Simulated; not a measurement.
Results of a calculation; reference values are marked as such.
Task: Neutral radon, configuration [Rn]. Code: a radial shooting solver on a logarithmic mesh with Libxc functionals. Model: Dirac Kohn-Sham, LB94 model potential, spin-unpolarised, spherical densities, finite nucleus; Fermi nuclear charge, rms radius 5.6915 fm. Some entries of the table are withheld. Estimate them.

orbital,occ.,eigenvalue (hartree),<r> (bohr),<1/r> (bohr^-1)
1s1/2,2,-3625.945,0.01503,109.3
2s1/2,2,-660.5378,0.06243,27.27
2p1/2,2,-636.3959,0.05090,27.28
2p3/2,4,-534.5685,0.06034,21.12
3s1/2,2,(1),0.1623,9.973
3p1/2,2,-151.2361,0.1529,9.902
3p3/2,4,-128.2313,0.1700,8.286
3d3/2,4,-109.8265,0.1472,8.192
3d5/2,6,-105.0023,0.1523,7.845
4s1/2,2,-38.86369,0.3568,4.243
4p1/2,2,-33.92702,0.3563,4.143
4p3/2,4,-28.18461,0.3917,3.580
4d3/2,4,-20.10718,0.3923,3.399
4d5/2,6,-19.03416,0.4033,3.277
4f5/2,6,-8.49791,0.4030,2.983
4f7/2,8,-8.23599,0.4088,2.937
5s1/2,2,-7.65053,0.7664,1.837
5p1/2,2,-5.84874,0.8074,1.721
5p3/2,4,-4.61782,0.8933,1.507
5d3/2,4,-2.02673,1.051,1.257
5d5/2,6,-1.86055,1.086,1.211
6s1/2,2,-0.99209,1.833,0.7181
6p1/2,2,(2),2.186,(3)
6p3/2,4,(4),2.551,(5)

Result: 
(1) 3s1/2 eigenvalue (hartree): -162.3963
(2) 6p1/2 eigenvalue (hartree): -0.55846
(3) 6p1/2 <1/r> (bohr^-1): 0.5967
(4) 6p3/2 eigenvalue (hartree): -0.41507
(5) 6p3/2 <1/r> (bohr^-1): 0.5026

The calculation behind this took 8.4 s of wall time on one thread (processor not recorded).
